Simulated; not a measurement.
`CC[SiH2][SnH3]` + H₂ → `[SiH3][SnH3]` + `CC`  (hydrogenolysis of the Si–C bond)

Computed with an electronic-structure code on PBE0-D4/def2-TZVP structures; ΔE is electronic, products minus reactants. CCSD(T)/CBS adds triple-zeta CCSD(T) − MP2 to the extrapolated MP2 energy (def2 sets, frozen cores). This one scheme is used for every species. def2 core potentials past Kr. For Sn outer-core shells are correlated without core-valence functions, which leaves a few kJ/mol of doubt a bond. One conformer a species, not always the lowest.

`CC[SiH2][SnH3]`:

```xyz
14

C     0.701    1.518    0.916
C    -0.559    1.332    0.076
Si   -1.179   -0.445    0.025
Sn    0.584   -2.031   -0.952
H     1.537    0.935    0.522
H     0.543    1.199    1.949
H     1.015    2.565    0.939
H    -1.372    1.954    0.464
H    -0.387    1.663   -0.953
H    -1.515   -0.908    1.402
H    -2.415   -0.544   -0.802
H     1.079   -1.510   -2.505
H    -0.018   -3.623   -1.107
H     1.985   -2.105    0.026
```

H₂:

Cartesian coordinates in Å:
```
H -0.274 0.226 -0.114
H 0.274 -0.226 0.114
```

`[SiH3][SnH3]`:

Cartesian coordinates in Å:
```
Si 0.286 -0.114 1.278
Sn -0.272 0.107 -1.211
H 1.743 0.088 1.496
H -0.088 -1.466 1.771
H -0.460 0.905 2.063
H 0.142 1.660 -1.787
H -1.940 -0.134 -1.481
H 0.588 -1.048 -2.129
```

`CC`:

Cartesian coordinates in Å:
```
C -0.171 0.578 0.461
C 0.171 -0.578 -0.461
H -1.161 0.453 0.907
H 0.548 0.662 1.279
H -0.171 1.530 -0.075
H 1.161 -0.453 -0.907
H -0.548 -0.662 -1.279
H 0.171 -1.530 0.075
```

```csv
species,CCSD(T)/CBS(def2) energy (Eh)
`CC[SiH2][SnH3]`,-585.21717
H₂,-1.17544
`[SiH3][SnH3]`,-506.68362
`CC`,-79.71954
```

Work out ΔE.

ΔE = (-506.68362) + (-79.71954) − (-585.21717) − (-1.17544) = -0.01055 Eh = -27.7 kJ/mol.

Largest T1 diagnostic among the species: 0.013.

The D4 term adds +15.0 kJ/mol with B3LYP and +8.5 kJ/mol with PBE0; it sums over pairs of atoms, weighted by their polarisabilities, and B3LYP, whose exchange is more repulsive, gets the larger term. In def2-TZVPP, CCSD(T) changes the Hartree–Fock value by +30.1 kJ/mol (the triples alone add +5.6 kJ/mol) and MP2 changes it by +37.6 kJ/mol.

B3LYP here is the variant with VWN-RPA as its local correlation; programs differ in this.

Wall-clock times of runs on species here (2 to 14 atoms): PBE0-D4/def2-TZVPP single point (4 runs), 0.05 to 4 s each on 2 threads, plus one NVIDIA H100 GPU for one of the runs; CCSD(T)/def2-TZVPP single point (4 runs), 0.1 to 69 s each on 2 threads, plus one NVIDIA H100 GPU for one of the runs; PBE0-D4/def2-TZVP relaxation (4 runs), 0.15 to 21 s each on 2 threads, plus one NVIDIA H100 GPU for one of the runs; PBE0-D4/def2-TZVP vibrational analysis (3 runs), 0.15 s to 2.1 min each on 2 threads. The processor was AMD EPYC 7R13 (where recorded). Some hosts and some GPUs were shared with other jobs. The program was a development build.
